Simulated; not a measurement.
Several settings on one geometry of CdMe(CN) (C₂H₃CdN) (that of the charge 0 singlet, PBE-D4/def2-SVP). The program on 4 threads of Arm Neoverse V2 on a shared host; times are rough.

```xyz
7

Cd    0.0006    0.0054   -0.6002
C    -0.0034   -0.0146    1.4993
H     0.7779    0.6658    1.8905
H     0.1970   -1.0390    1.8695
H    -0.9890    0.3164    1.8807
C     0.0056    0.0261   -2.6821
N     0.0113    0.0399   -3.8578
```

Totals from different functionals, basis sets or treatments of relativity can't be compared as stabilities.

In the def2 sets Cd takes a core potential; there is no spin–orbit coupling. Correlated methods freeze 7 core orbitals.

The spins typed aren't always the lowest for that charge.

(1) Give the basis size and estimate the energy, ⟨S²⟩ and time of these runs.

```csv
run,method,charge,state,further keys
1,RKS B97M-V/def2-SVPD,0,singlet,forces asked
2,"UHF, mp2/def2-SVP",1,doublet,"final_grid: {core_spheres: 8, valence_spheres: 7, degree: 23}; electrons: outside_noble_gas; forces asked"
3,UKS LDA (SPW92)/def2-mTZVP,1,doublet,scf: {omitted_lower_state_checks: [starts]}
```

## Answers

(1) 
| run | functions | energy (Eh) | ⟨S²⟩ | wall time |
| --- | --- | --- | --- | --- |
| 1 | 118 | -300.3563 | – | 4.1 s |
| 2 | 88 | -298.9609 | 0.81 | 5 s |
| 3 | 99 | -298.6951 | 0.75 | 0.75 s |
